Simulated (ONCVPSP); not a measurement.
**Sb (Z = 51): ONCV pseudisation with PBE, non-relativistic reference atom.**

ONCVPSP 4.0.1 input, shortened (lines: element, Z, core and valence counts, functional; n l f; lmax; l rc ep ncon nbas qcut; lloc lpopt rc5 dvloc0; l nproj debl; icmod fcfact rcfact), PBE, non-relativistic:

```
  Sb 51.00    9    2        4      upf
    1    0    2.00
    2    0    2.00
    2    1    6.00
    3    0    2.00
    3    1    6.00
    3    2   10.00
    4    0    2.00
    4    1    6.00
    4    2   10.00
    5    0    2.00
    5    1    2.75
    2
    0    2.10    0.00    4    8    3.60
    1    1.90    0.00    4    8    4.30
    2    1.65    0.14    3    7    5.90
    4    2    1.35    6.00
    0    2    3.50
    1    1    2.30
    2    2    1.30
    0    0.00    0.00
```

(1) Does this generation succeed?

Results:

(1) No. ONCVPSP 4.0.1 stopped with "ERROR pspot: first pseudo wave function has node, program will stop": the optimised pseudo-wave of the first projector has a node, so the radial equation cannot be inverted for a potential. It happened in the s channel.

Run time: the ONCVPSP run behind this lasted 0.4 s of wall time on one thread (processor not recorded).
